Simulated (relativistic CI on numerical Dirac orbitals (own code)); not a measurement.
**Electric-dipole lines of Th LXVII**

Method of calculation: Dirac-Coulomb-Breit CI, KLI orbitals optimised for each configuration, model QED (radiative potential, 1s self-energy scaled to tabulated hydrogen-like ionisation energies), unscaled Slater integrals (own radial code, finite nucleus).

Configurations in the expansion (outside the closed core [Ne]): 3s²3p⁶3d⁶, 3s²3p⁵3d⁷, 3s²3p⁴3d⁸, 3s3p⁶3d⁷, 3p⁶3d⁸, 3s3p⁵3d⁸, 3s²3p⁶3d⁵4s, 3s²3p⁶3d⁵4p, 3s²3p⁴3d⁷4s, 3s²3p⁶3d⁵4d, 3s²3p⁵3d⁶4s, 3s²3p⁶3d⁵4f, 3s²3p⁶3d⁴4s², 3s3p⁶3d⁶4s, 3p⁶3d⁷4s, 3s²3p⁶3d⁵5s. Levels of other configurations are missing.

| λ vac (nm) | Lower | Upper | A (s⁻¹) | log gf | S velocity/length |
| --- | --- | --- | --- | --- | --- |
| 0.92352 | 3s²3p⁶3d⁶ ³H4 [18] | 3s²3p⁵3d⁷ ³F°4 [166] | 7.51e+12 | -0.06 | 0.93 |
| 0.92721 | 3s²3p⁶3d⁶ ³H5 [20] | 3s²3p⁵3d⁷ ³F°4 [166] | 1.27e+13 | 0.17 | 0.85 |
| 0.92744 | 3s²3p⁶3d⁶ ¹I6 [21] | 3s²3p⁵3d⁷ ³G°5 [168] | 1.92e+13 | 0.44 | 0.85 |
| 0.93394 | 3s²3p⁶3d⁶ ¹G4 [24] | 3s²3p⁵3d⁷ ³D°3 [169] | 1.42e+13 | 0.11 | 0.87 |
| 0.93637 | 3s²3p⁶3d⁶ ¹G4 [31] | 3s²3p⁵3d⁷ ¹G°4 [189] | 1.93e+13 | 0.36 | 0.92 |
| 0.93708 | 3s²3p⁶3d⁶ ³D3 [10] | 3s²3p⁵3d⁷ ³D°2 [146] | 1.26e+13 | -0.08 | 0.88 |
| 0.93715 | 3s²3p⁶3d⁶ ¹G4 [31] | 3s²3p⁵3d⁷ ³F°3 [188] | 1.73e+13 | 0.20 | 0.87 |
| 0.93809 | 3s²3p⁶3d⁶ ³H6 [7] | 3s²3p⁵3d⁷ ³G°5 [144] | 1.85e+13 | 0.43 | 0.85 |
| 0.93848 | 3s²3p⁶3d⁶ ³G5 [8] | 3s²3p⁵3d⁷ ³G°5 [144] | 7.82e+12 | 0.06 | 0.92 |
| 0.94094 | 3s²3p⁶3d⁶ ⁵D3 [4] | 3s²3p⁵3d⁷ ³F°4 [138] | 6.93e+12 | -0.08 | 0.96 |
| 0.94110 | 3s²3p⁶3d⁶ ⁵D4 [5] | 3s²3p⁵3d⁷ ³F°4 [138] | 8.52e+12 | 0.01 | 0.92 |
| 0.94146 | 3s²3p⁶3d⁶ ¹G4 [12] | 3s²3p⁵3d⁷ ³F°3 [148] | 1.74e+13 | 0.21 | 0.87 |
| 0.94434 | 3s²3p⁶3d⁶ ³H4 [18] | 3s²3p⁵3d⁷ ³H°4 [163] | 6.27e+12 | -0.12 | 0.91 |
| 0.94815 | 3s²3p⁶3d⁶ ³G5 [8] | 3s²3p⁵3d⁷ ³F°4 [138] | 7.32e+12 | -0.05 | 0.86 |
| 0.95264 | 3s²3p⁶3d⁶ ³F4 [27] | 3s²3p⁵3d⁷ ³G°5 [168] | 6.84e+12 | 0.01 | 1.05 |
| 0.95306 | 3s²3p⁶3d⁶ ¹I6 [21] | 3s²3p⁵3d⁷ ³I°6 [162] | 9.78e+12 | 0.24 | 0.90 |
| 1.0367 | 3s²3p⁵3d⁷ ⁵G°6 [34] | 3s3p⁶3d⁷ ⁵F5 [175] | 1.66e+13 | 0.47 | 0.92 |
| 1.0375 | 3s²3p⁵3d⁷ ³F°4 [39] | 3s3p⁶3d⁷ ³D3 [184] | 1.58e+13 | 0.25 | 0.96 |
| 1.0377 | 3s²3p⁵3d⁷ ³H°6 [48] | 3s3p⁶3d⁷ ⁵F5 [194] | 1.37e+13 | 0.39 | 0.91 |
| 1.0393 | 3s²3p⁵3d⁷ ⁵G°5 [47] | 3s3p⁶3d⁷ ⁵F4 [193] | 1.48e+13 | 0.33 | 0.94 |
| 1.0446 | 3s²3p⁵3d⁷ ³I°7 [54] | 3s3p⁶3d⁷ ³H6 [197] | 9.82e+12 | 0.32 | 0.88 |
| 1.0487 | 3s²3p⁵3d⁷ ³G°5 [35] | 3s3p⁶3d⁷ ⁵F5 [175] | 7.21e+12 | 0.12 | 1.02 |
| 1.8431 | 3s²3p⁶3d⁶ ³P2 [2] | 3s²3p⁵3d⁷ ³P°1 [45] | 2.91e+12 | -0.35 | 0.87 |
| 1.8518 | 3s²3p⁶3d⁶ ⁵D4 [5] | 3s²3p⁵3d⁷ ³F°3 [69] | 2.21e+12 | -0.10 | 0.76 |
| 1.8585 | 3s²3p⁶3d⁶ ⁵D3 [4] | 3s²3p⁵3d⁷ ⁵D°2 [68] | 2.27e+12 | -0.23 | 0.82 |
| 1.8616 | 3s²3p⁶3d⁶ ³F4 [1] | 3s²3p⁵3d⁷ ³D°3 [43] | 4.31e+12 | 0.20 | 0.76 |
| 1.8628 | 3s²3p⁶3d⁶ ⁵D4 [5] | 3s²3p⁵3d⁷ ³G°3 [67] | 1.84e+12 | -0.17 | 0.77 |
| 1.8655 | 3s²3p⁶3d⁶ ³G5 [8] | 3s²3p⁵3d⁷ ³F°4 [71] | 3.80e+12 | 0.25 | 0.74 |
| 1.8683 | 3s²3p⁶3d⁶ ³H6 [7] | 3s²3p⁵3d⁷ ³G°5 [70] | 3.72e+12 | 0.33 | 0.73 |
| 1.8824 | 3s²3p⁶3d⁶ ³H4 [18] | 3s²3p⁵3d⁷ ³G°3 [94] | 2.79e+12 | 0.02 | 0.77 |
| 1.8998 | 3s²3p⁶3d⁶ ³F3 [15] | 3s²3p⁵3d⁷ ³D°2 [80] | 2.70e+12 | -0.14 | 0.82 |
| 1.9026 | 3s²3p⁶3d⁶ ¹I6 [21] | 3s²3p⁵3d⁷ ¹H°5 [95] | 3.48e+12 | 0.32 | 0.72 |
| 1.9055 | 3s²3p⁶3d⁶ ³F4 [27] | 3s²3p⁵3d⁷ ³D°3 [101] | 3.21e+12 | 0.09 | 0.78 |
| 1.9077 | 3s²3p⁶3d⁶ ¹G4 [12] | 3s²3p⁵3d⁷ ³F°3 [78] | 2.37e+12 | -0.04 | 0.75 |
| 1.9089 | 3s²3p⁶3d⁶ ³H5 [20] | 3s²3p⁵3d⁷ ³G°4 [93] | 2.73e+12 | 0.13 | 0.75 |
| 1.9089 | 3s²3p⁶3d⁶ ³F4 [1] | 3s²3p⁵3d⁷ ³F°4 [41] | 3.45e+12 | 0.23 | 0.87 |
| 1.9306 | 3s²3p⁶3d⁶ ¹G4 [12] | 3s²3p⁵3d⁷ ¹G°4 [74] | 1.74e+12 | -0.06 | 0.85 |
| 1.9369 | 3s²3p⁵3d⁷ ³F°4 [41] | 3s²3p⁴3d⁸ ³F4 [115] | 3.98e+12 | 0.30 | 0.89 |
| 1.9375 | 3s²3p⁶3d⁶ ³P2 [2] | 3s²3p⁵3d⁷ ³D°3 [42] | 1.11e+12 | -0.36 | 0.90 |
| 1.9481 | 3s²3p⁶3d⁶ ⁵D3 [4] | 3s²3p⁵3d⁷ ³D°3 [58] | 2.19e+12 | -0.06 | 0.83 |
| 1.9575 | 3s²3p⁶3d⁶ ³H6 [7] | 3s²3p⁵3d⁷ ³H°6 [62] | 2.16e+12 | 0.21 | 0.80 |
| 1.9622 | 3s²3p⁶3d⁶ ⁵D4 [5] | 3s²3p⁵3d⁷ ³F°4 [56] | 1.43e+12 | -0.13 | 0.85 |
| 1.9656 | 3s²3p⁶3d⁶ ³P2 [2] | 3s²3p⁵3d⁷ ³P°2 [40] | 1.93e+12 | -0.25 | 0.79 |
| 1.9894 | 3s²3p⁶3d⁶ ³G5 [8] | 3s²3p⁵3d⁷ ³H°5 [57] | 1.05e+12 | -0.16 | 0.85 |
| 2.0522 | 3s²3p⁶3d⁶ ³F4 [1] | 3s²3p⁵3d⁷ ³G°5 [35] | 6.08e+11 | -0.37 | 0.92 |

Terms are leading LS components. Brackets give the number of a level in order of energy, since labels repeat. The list gives strong lines, with weight on those to low levels, among the lowest 200 of 2582 levels, so that lines to higher ones, which can be the strongest, are missing. Levels whose partners in the same complex of configurations lie outside the list can be far off, and so can their lines. Rates are taken at the computed energies, electric ones in the length gauge. A velocity-to-length ratio far from 1 marks an uncertain rate.

At this charge energies of transitions that change n are usually good to better than 1 %, and those within a shell (Δn = 0) to a few per cent.

LS names give the leading component of a level, which can be under half, so a name can repeat, a term be missing and a line seem to break the LS rules.

Cost: the run behind this needed 1.6 s of wall time on one thread (processor not recorded).
